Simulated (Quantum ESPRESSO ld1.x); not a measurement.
Species: the einsteinium ion Es+. Configuration: [Rn] 5f11 6d1 (not the ground configuration). All-electron calculation, Dirac Kohn-Sham, relativistic LDA (MacDonald-Vosko exchange, VWN5 correlation), spin-unpolarised, spherical densities, point nucleus; open shells are shared between the two j in proportion to 2j + 1. Program: ld1.x of Quantum ESPRESSO 7.5.

Radial electron density D(r) = 4 pi r^2 rho(r):

r (bohr),D(r) (e/bohr)
0.0005069,15.02
0.0006981,22.51
0.0009537,32.92
0.001313,47.69
0.001809,67.26
0.002471,90.75
0.003403,117.4
0.004686,142.2
0.006402,157.6
0.008817,158.4
0.01214,146.5
0.01672,138.7
0.02284,154.6
0.03146,186.6
0.04332,190.3
0.05918,162.8
0.0815,170.8
0.1122,191.2
0.1533,143.3
0.2112,130.3
0.2908,136.3
0.3973,74.20
0.5471,50.22
0.7534,41.59
1.029,24.16
1.417,13.30
1.952,5.589
2.667,1.602
3.673,0.3723
5.058,0.09109
6.909,0.01613
9.515,0.001123

D(r) has 4 maxima, at r = 0.00763, 0.0378, 0.107, 0.258 bohr, and minima at 0.0163, 0.0667, 0.187 bohr, inside which lie 2.12, 10.82, 30.34 electrons.

Time and hardware: the run behind this took 1.7 s (wall time) on one thread (processor not recorded).
